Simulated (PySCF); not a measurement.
CH4Cl2InN. Atoms are numbered in the order given.

```xyz
9

In    -0.0632    -0.0696     0.0836
Cl    -0.3700    -1.0180     2.1990
Cl     1.3044     1.8247    -0.0882
N     -0.6990    -0.9492    -1.6110
C     -0.7234    -0.2833    -2.9010
H     -1.4217    -1.6576    -1.5025
H     -1.6901     0.1994    -3.1427
H     -0.4954    -0.9989    -3.7125
H      0.0508     0.4990    -2.9378
```
Charge 0, spin multiplicity 1.

Geometry: r2SCAN-D4/def2-SVP. The structure was generated by enumeration; whether it is a known compound was not checked. The def2 effective core potentials stand for the cores of In; spin–orbit coupling is left out. One conformer was computed; it need not be the lowest.

All values below come from PBE0/def2-TZVP run with PySCF.

Isolated molecule, no solvent.

```yaml
total_energy: -1205.55338 hartree
highest_occupied_level: -7.22 eV
lowest_empty_level: -2.25 eV
orbital_gap: 4.97 eV
dipole_moment: 0.667 e·Å
quadrupole, principal values (traceless, Buckingham form, about the centre of nuclear charge): -7.11, 1.64, 5.47 D·Å
mean_static_polarisability: 80.6 bohr³ (11.94 Å³)
polarisability_principal_values: 55.6, 85.1, 101.0 bohr³
```
